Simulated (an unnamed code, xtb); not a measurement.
**Relative energy of two isomers of C6H6FNS**

We compare X, `CSc1ccc(F)cn1`, a singlet, with Y, `C=C(C)c1scnc1F`, a singlet. Both are isolated molecules in the gas phase, relaxed with PBE0-D3(BJ)/def2-SVP; the shapes shown needn't be the lowest conformers.

X (Å):

```xyz
15

C     0.1056    2.6078    0.9444
C     0.3425   -0.1250    0.9940
C     0.3870   -1.4223    1.5379
C     0.5938   -2.4911    0.6818
C     0.7472   -2.2232   -0.6764
C     0.6897   -0.9130   -1.1284
F     0.9481   -3.2174   -1.5367
N     0.4908    0.1115   -0.3023
S     0.0784    1.2256    2.0949
H     1.0736    2.6683    0.4302
H    -0.6924    2.5089    0.1971
H    -0.0559    3.5081    1.5525
H     0.2606   -1.5790    2.6113
H     0.6384   -3.5208    1.0428
H     0.8103   -0.6987   -2.1958
```

Y (Å):

```yaml
atoms:
  - { symbol: C, position_ang: [0.0688, -0.9109, 1.2273] }
  - { symbol: C, position_ang: [-0.3716, 0.3558, 1.3169] }
  - { symbol: C, position_ang: [-1.8396, 0.6746, 1.2976] }
  - { symbol: C, position_ang: [0.5540, 1.4819, 1.4373] }
  - { symbol: C, position_ang: [2.4584, 2.9992, 1.6212] }
  - { symbol: C, position_ang: [0.3021, 2.8361, 1.5364] }
  - { symbol: F, position_ang: [-0.9079, 3.3642, 1.5380] }
  - { symbol: N, position_ang: [1.3489, 3.6744, 1.6379] }
  - { symbol: S, position_ang: [2.2799, 1.2928, 1.4798] }
  - { symbol: H, position_ang: [1.1333, -1.1607, 1.2395] }
  - { symbol: H, position_ang: [-0.6347, -1.7414, 1.1382] }
  - { symbol: H, position_ang: [-2.4288, -0.2471, 1.2058] }
  - { symbol: H, position_ang: [-2.0932, 1.3387, 0.4576] }
  - { symbol: H, position_ang: [-2.1470, 1.1980, 2.2155] }
  - { symbol: H, position_ang: [3.4493, 3.4533, 1.6903] }
```

Estimate E(Y) − E(X) at the level CCSD(T)/def2-SVP + ΔMP2/def2-TZVPP.

Calculated at CCSD(T)/def2-SVP + ΔMP2/def2-TZVPP: E(Y) − E(X) = +0.398 eV, so structure X lies lower.

How the difference moves with the method:

| level | geometry | E(Y) − E(X) (eV) | departure from the last row (eV) | job, with rough time for the two |
| --- | --- | --- | --- | --- |
| GFN2-xTB | GFN2-xTB | +0.439 | +0.041 | optimisation |
| HF/STO-3G | GFN2-xTB | +0.881 | +0.483 | single point, 0.54 s |
| r2SCAN-D4/def2-SVP | GFN2-xTB | +0.527 | +0.129 | single point, 5.4 s |
| PBE0-D3(BJ)/def2-SVP | PBE0-D3(BJ)/def2-SVP | +0.568 | +0.170 | optimisation, 40 s |
| HF/def2-SVP | PBE0-D3(BJ)/def2-SVP | +0.753 | +0.355 | part of the CCSD(T) run |
| MP2/def2-SVP | PBE0-D3(BJ)/def2-SVP | +0.438 | +0.041 | part of the CCSD(T) run |
| CCSD(T)/def2-SVP | PBE0-D3(BJ)/def2-SVP | +0.397 | −0.001 | single point |
| CCSD(T)/def2-SVP + ΔMP2/def2-TZVPP | PBE0-D3(BJ)/def2-SVP | +0.398 |  | single point, 2.6 min |

As drawn, Y has 1 C=C, 2 C–C, 2 C∷S in place of 2 C–S, 3 C∷C (∷ is an aromatic bond). Structure X has a 6-membered ring (with an aromatic ring), Y a 5-membered ring (with an aromatic ring).

The levels shown agree on the order. The largest departure from CCSD(T)/def2-SVP + ΔMP2/def2-TZVPP is that of HF/STO-3G, 0.483 eV. The last row adds to CCSD(T) the change of the MP2 difference between the two basis sets, here +0.001 eV.

With thermal terms from frequencies at re-optimised GFN2-xTB minima (ideal gas, soft modes damped towards free rotors, one conformer each, 298.15 K, 1 atm): on the last row, ΔE + ΔZPE = +0.405, ΔH = +0.403, ΔG = +0.421 eV.

The correlated steps freeze 13 core orbitals. Programs: unnamed code, xtb 6.7.1; the last row on 4 threads of Arm Neoverse V1 on a shared host.
